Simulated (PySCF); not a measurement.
C$_{4}$H$_{16}$Ga$_{2}$N$_{2}$, singlet, geometry from GFN2-xTB (such geometries of metal compounds can be far from the true shape); DF-HF/def2-SV(P) (PySCF).

PySCF was given this input:
```python
from pyscf import gto, scf

mol = gto.M(
    atom='''
Ga    1.486028   -0.028705    0.002777
Ga   -1.486028    0.028705   -0.002524
N     0.027352    1.416683    0.007222
H     0.040769    2.036521   -0.802356
H     0.037680    2.026794    0.824221
C     2.296785   -0.045273    1.857295
H     2.907179   -0.936295    2.029147
H     1.508381   -0.030417    2.616204
H     2.941128    0.821343    2.030009
C     2.286083   -0.043247   -1.856313
H     2.895255   -0.934106   -2.033101
H     2.929206    0.823596   -2.032240
H     1.492823   -0.027556   -2.610200
N    -0.027376   -1.416689    0.005834
H    -0.037889   -2.035789   -0.804351
H    -0.040631   -2.027544    0.822234
C    -2.303427    0.043586    1.849091
H    -2.948384   -0.823187    2.018705
H    -2.914435    0.934451    2.019566
H    -1.517749    0.028037    2.610807
C    -2.279415    0.044941   -1.864455
H    -2.921901   -0.821740   -2.043475
H    -1.483458    0.029935   -2.615508
H    -2.887951    0.935962   -2.042614
''',
    basis='def2-sv(p)',
    charge=0,
    spin=0,
    verbose=4,
)

mf = scf.RHF(mol)
mf = mf.density_fit(auxbasis='def2-universal-jkfit')
mf.kernel()
mf.analyze()
```

**Question.** Predict the main parts of the log of this PySCF run.

**Answer.** 
```
PySCF version 2.14.0

[INPUT] verbose = 4
[INPUT] num. atoms = 24
[INPUT] num. electrons = 116
[INPUT] charge = 0
[INPUT] spin (= nelec alpha-beta = 2S) = 0
[INPUT] symmetry False subgroup None
[INPUT] Mole.unit = angstrom
[INPUT] Symbol           X                Y                Z      unit          X                Y                Z       unit  Magmom
[...]
nuclear repulsion = 1070.62785641592
number of shells = 92
number of NR pGTOs = 356
number of NR cGTOs = 180
basis = def2-sv(p)
ecp = {}

******** <class 'pyscf.df.df_jk.DFRHF'> ********
method = DFRHF
initial guess = minao
damping factor = 0
level_shift factor = 0
DIIS = <class 'pyscf.scf.diis.CDIIS'>
diis_start_cycle = 1
diis_space = 8
diis_damp = 0
SCF conv_tol = 1e-09
SCF conv_tol_grad = None
SCF max_cycles = 50
direct_scf = False
Set gradient conv threshold to 3.16228e-05
Initial guess from minao.
******** <class 'pyscf.df.df.DF'> ********
auxbasis = def2-universal-jkfit
init E= -4114.73963091609
[...]
cycle= 1 E= -4115.46241278694  delta_E= -0.723  |g|= 0.476  |ddm|=  4.5
[...]
cycle= 2 E= -4115.54394911115  delta_E= -0.0815  |g|= 0.166  |ddm|= 0.699
[...]
cycle= 3 E= -4115.55106869277  delta_E= -0.00712  |g|= 0.0782  |ddm|= 0.244
[...]
cycle= 4 E= -4115.55238090309  delta_E= -0.00131  |g|= 0.0098  |ddm|= 0.087
[...]
cycle= 5 E= -4115.55240950433  delta_E= -2.86e-05  |g|= 0.00253  |ddm|= 0.0143
[...]
cycle= 6 E= -4115.55241227256  delta_E= -2.77e-06  |g|= 0.000812  |ddm|= 0.00691
[...]
cycle= 7 E= -4115.55241252477  delta_E= -2.52e-07  |g|= 0.000196  |ddm|= 0.00141
[...]
cycle= 8 E= -4115.55241254752  delta_E= -2.28e-08  |g|= 7.1e-05  |ddm|= 0.000648
[...]
cycle= 9 E= -4115.5524125493  delta_E= -1.78e-09  |g|= 1.42e-05  |ddm|= 0.000137
[...]
cycle= 10 E= -4115.55241254938  delta_E= -8e-11  |g|= 2.87e-06  |ddm|= 3.75e-05
[...]
Extra cycle  E= -4115.55241254939  delta_E= -1.09e-11  |g|= 1.17e-06  |ddm|= 7.62e-06
converged SCF energy = -4115.55241254939
**** SCF Summaries ****
Total Energy =                       -4115.552412549393921
Nuclear Repulsion Energy =            1070.627856415917904
One-electron Energy =                -7871.763550132156524
Two-electron Energy =                 2685.583281166844245
Two-electron Coulomb Energy =         2872.448841082479703
DFT Exchange-Correlation Energy =     -186.865559915635458
HOMO-LUMO gap [eV] =                    13.824926812628522
**** MO energy ****
[...]
 ** Mulliken pop on meta-lowdin orthogonal AOs  **
 ** Mulliken pop  **
 ** Mulliken atomic charges  **
charge of    0Ga =      0.73657
charge of    1Ga =      0.73657
charge of    2N =     -0.61154
charge of    3H =      0.20078
charge of    4H =      0.20072
charge of    5C =     -0.48475
charge of    6H =      0.07506
charge of    7H =      0.07128
charge of    8H =      0.07507
charge of    9C =     -0.48476
charge of   10H =      0.07507
charge of   11H =      0.07507
charge of   12H =      0.07144
charge of   13N =     -0.61154
charge of   14H =      0.20078
charge of   15H =      0.20072
charge of   16C =     -0.48475
charge of   17H =      0.07506
charge of   18H =      0.07507
charge of   19H =      0.07128
charge of   20C =     -0.48476
charge of   21H =      0.07507
charge of   22H =      0.07144
charge of   23H =      0.07507
Dipole moment(X, Y, Z, Debye): -0.00002, -0.00001,  0.01508
```
